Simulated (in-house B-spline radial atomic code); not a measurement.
## The rutherfordium ion Rf⁵⁺: [Xe] 4f14 (5d3/2)3 (5d5/2)6 (5f5/2)6 (5f7/2)7 6s2 6p6 (6g9/2)1 (an excited or competing configuration)

Method: Dirac-Hartree-Fock, average of the jj configuration, Fermi nucleus of rms radius 5.95324 fm. Calculated with a radial B-spline atomic code at the basis-set limit.

Effective charges: Z_r = [3n² - l(l+1)]/(2<r>) from the radius, Z_e = n√(-2ε) from the energy, and Slater's rules. Values are occupation-weighted means over j. An effective charge above Z reflects the relativistic contraction of the inner shells.

```tsv
shell	electrons	ε (eV)	<r> (bohr)	Z_r	Z_e	Slater
1s	2	-158150	0.01124	133.40	107.82	103.70
2s	2	-31311	0.04624	129.76	95.94	99.85
2p	6	-25520	0.04466	111.95	86.62	99.85
3s	2	-8362.2	0.1213	111.28	74.37	92.75
3p	6	-6753.8	0.1273	98.21	66.84	92.75
3d	10	-5284.8	0.1188	88.38	59.13	82.85
4s	2	-2390.2	0.2611	91.91	53.02	76.25
4p	6	-1852.4	0.2836	81.09	46.67	76.25
4d	10	-1303.3	0.2963	70.88	39.15	64.85
4f	14	-811.56	0.2848	63.19	30.89	53.45
5s	2	-645.43	0.5283	70.98	34.44	46.35
5p	6	-465.4	0.5945	61.40	29.24	46.35
5d	9	-271.45	0.6883	50.12	22.33	33.20
6s	2	-162.45	1.119	48.26	20.73	16.05
6p	6	-111.06	1.335	39.70	17.14	16.05
5f	13	-102.38	0.8755	35.98	13.72	22.80
6g	1	-13.818	7.104	6.19	6.05	-
```

The least bound orbital is 6g9/2 at -13.82 eV, and it is also the most diffuse (<r> = 7.104 bohr). The part-filled 5d shell lies below the filled 6p shell in orbital energy.

For the 1s electron the small component carries 17.1 % of the norm, the zero-frequency Breit interaction raises the level by 794.1 eV, self-energy by 590.1 eV, and vacuum polarisation lowers it by 179.7 eV.

The density falls to 0.001 bohr⁻³ at 3.245 bohr; Σ<r²> = 94.959 bohr² gives, by the non-relativistic formula and without the paramagnetism of open shells, a Langevin diamagnetic susceptibility of -75.21×10⁻⁶ cm³/mol.

Time and hardware: the calculation behind this took 1.9 s of wall time on one thread (processor not recorded).
